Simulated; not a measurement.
The structure below was handed to an optimiser as a first guess. Cl2H2O2Si2 (intended: SMILES Cl[Si@H]1O[Si@H](Cl)O1), flat 2D drawing taken as the geometry.

```xyz
8

Cl     2.6056    -1.3028     0.0000
Si     1.3028     0.0000     0.0000
O      0.0000    -1.3028     0.0000
Si    -1.3028     0.0000     0.0000
Cl    -2.6056     1.3028     0.0000
O      0.0000     1.3028     0.0000
H      2.3427     1.0399     0.0000
H     -2.3427    -1.0399     0.0000
```
Charge 0, spin multiplicity 1.

### Question
Where does a relaxation with PBE/def2-TZVP, restricted as run take it?

### Answer
After 7 energy evaluations the energy has fallen by 232.4 kJ/mol and the intended bonds are there. The end point (C2h): saddle of order 2, 389i, 283i cm⁻¹. The lowest imaginary mode moves mainly H7, H8. The symmetry of the start probably held the run here.
Pushed off the saddle, the structure relaxes by a further 335.2 kJ/mol and now the bonds are those of the previous point (now against before: Cl–Si 2.04 against 2.11 Å; sorted bond angles differing by up to 64°). The end point (C2h): minimum.

Final geometry:
```xyz
8

Cl     2.4613    -1.3992     0.5611
Si     1.1800     0.0363    -0.1186
O     -0.0877    -0.5749    -1.0487
Si    -1.1800    -0.0363     0.1186
Cl    -2.4613     1.3992    -0.5611
O      0.0877     0.5749     1.0487
H      1.9790     1.0980    -0.7673
H     -1.9790    -1.0980     0.7673
```

Bonds are judged by distance (1.2 times the sum of covalent radii, 1.32 for bridging hydrogen, 1.5 where pieces are held stiffly; atoms across a flat four-ring of two O, N, S or halogen bridges, and doubly bridged s-block atoms, are not joined).
